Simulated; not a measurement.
Reactions of `[BH2][GeH2][Cl]`.

Isolated molecules relaxed with PBE0-D4/def2-TZVP; ΔE leaves out vibrations. CBS: MP2 limit from def2 TZ/QZ plus the TZ coupled-cluster correction, frozen cores. This one scheme is used for every species. Functionals use def2-TZVPP. For Br, Ge outer-core shells are correlated without core-valence functions, which leaves a few kJ/mol of doubt a bond. Scalar relativity is left out up to krypton. One conformer a species, not always the lowest.

```
                                                            reaction  ωB97X-V (kJ/mol)  PBE0-D4 (kJ/mol)  MP2/CBS(def2) (kJ/mol)  CCSD(T)/CBS(def2) (kJ/mol)
                 2 `[BH2][GeH2][Cl]` → `[Cl][GeH2][GeH2][Cl]` + `BB`               -44               -50                     -40                         -37
   `[BH2][GeH2][Cl]` + `C[CH2][ZnH]` → `[Cl][GeH3]` + `BC[CH2][ZnH]`               -12               -11                     -11                          -8
                   `[BH2][GeH2][Cl]` + HBr → `[BH2][GeH2][Br]` + HCl                -9               -11                     -12                         -11
      `[BH2][GeH2][Cl]` + `O[SiH2]F` → `[BH2][GeH2][O][SiH2]F` + HCl                39                45                      40                          37
`[BH2][GeH2][Cl]` + `BC([SiH3])Cl` → `[SiH3][BH][GeH2][Cl]` + `BCCl`                15                11                      26                          17
```

Largest T1 diagnostic: 0.014, for `BC[CH2][ZnH]`.

Wall times of runs on species here (2 to 11 atoms): PBE0-D4/def2-TZVPP single point (14 runs), 0.2 to 13 s each; wB97X-V/def2-TZVPP single point (14 runs), 0.6 to 27 s each; CCSD(T)/def2-TZVPP single point (12 runs), 0.25 s to 6.8 min each; PBE0-D4/def2-TZVP vibrational analysis (12 runs), 1.5 s to 6.1 min each. They ran on 2 to 4 threads of various AMD EPYC, Arm Neoverse and Intel Xeon processors (where recorded). Some hosts were shared, and the program was a development build.
